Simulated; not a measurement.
Compare A (`N[CH2][GeH]([OH])[F]`) with its isomer B (`[OH][GeH2][NH]CF`).

Program: an electronic-structure code. Geometries: PBE0-D4/def2-TZVP. ΔE: electronic, gas phase. CBS: MP2 limit from def2 TZ/QZ plus the TZ coupled-cluster correction, frozen cores. DFT in def2-TZVPP. B3LYP here is the variant with VWN-RPA as its local correlation; programs differ in this. For Ge outer-core shells are correlated without core-valence functions, which leaves a few kJ/mol of doubt a bond. Scalar relativity is left out up to krypton. Each species was taken in one conformer, which may not be the lowest.

Question: Which isomer does CCSD(T)/CBS put lower? Give the gap. (Best estimate.)

Answer: the program gave: A, by 84.9 kJ/mol.

Question: Give E(B) − E(A) in kJ/mol with MP2/def2-TZVPP, CCSD(T)/def2-TZVPP, HF/def2-TZVPP, B3LYP-D4, CCSD/def2-TZVPP, B2PLYP, PBE0-D4. (Estimate.)

Answer: Computed: MP2/def2-TZVPP 86.7, CCSD(T)/def2-TZVPP 81.1, HF/def2-TZVPP 79.6, B3LYP-D4 78.0, CCSD/def2-TZVPP 82.6, B2PLYP 81.5, PBE0-D4 79.1. None reverses the order clearly.

Largest T1 diagnostic: 0.012.

Wall-clock times of runs on species here (11 atoms): PBE0-D4/def2-TZVPP single point (2 runs), 3.4 to 3.7 s each; CCSD(T)/def2-TZVPP single point (2 runs), 5.4 min each. They ran on 4 threads of Arm Neoverse V1. The hosts were shared with other jobs. The program was a development build.
